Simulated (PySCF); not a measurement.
Species: 4-isopropylbenzonitrile, C₁₀H₁₁N.
Numbering: `[CH3:1][CH:2]([CH3:3])[c:4]1[cH:5][cH:6][c:7]([C:8]#[N:9])[cH:10][cH:11]1` (hydrogens: H12, H13, H14 on C1; H15 on C2; H16, H17, H18 on C3; H19 on C5; H20 on C6; H21 on C10; H22 on C11)

Theory: PySCF 2.14.0, PBE0-D3(BJ)/def2-SVP geometry optimisation, gas phase.

(1) What internal coordinates does the optimisation give?

Results:

(1) 
```tsv
bond	length (Å)
C1–C2, C2–C3	1.529
C2–C4	1.513
C4–C5, C4–C11	1.401
C5–C6, C10–C11	1.389
C6–C7, C7–C10	1.402
C7–C8	1.432
C8≡N9	1.160
C1–H12 and 5 like bonds	1.101
C2–H15	1.103
C5–H19, C11–H22	1.093
C6–H20, C10–H21	1.091
```

Bonds in one row agree within 0.01 Å and their mean is given. A selection of angles:
```tsv
angle	degrees
C1–C2–C3	111.5
C1–C2–C4	111.5
C2–C4–C5	121.1
C5–C4–C11	118.2
C4–C5–C6	121.3
C5–C6–C7	120.0
C6–C7–C8	120.4
C6–C7–C10	119.4
C7–C8–N9	180.0
```

Torsions: C1–C2–C4–C5 -63° (synclinal).

The 6-membered ring C4–C5–C6–C7–C10–C11 has internal angles of 118.2° to 121.3° (sum 720°, against 720° for a flat polygon); it is planar, 0.00 Å rms from its mean plane, widest ring torsion 0°. Of the pairs four or more bonds apart, H15···H22 is among the closest relative to their van der Waals radii: 2.28 Å, 95 % of the sum of Bondi's values. The C–C distances run from 1.388 Å (C5–C6, aromatic) to 1.529 Å (C1–C2, drawn single), a spread of 0.141 Å.

Point group: Cs (tolerance 0.08 Å). No frequency check. The numbers are those of one conformer.

The PBE0-D3(BJ)/def2-SVP geometry optimisation behind this (22 atoms in its input) needed 1.7 min of wall time on one thread of Arm Neoverse V2, with a peak memory of 0.96 GiB. The host was shared with other jobs, which can slow a run.
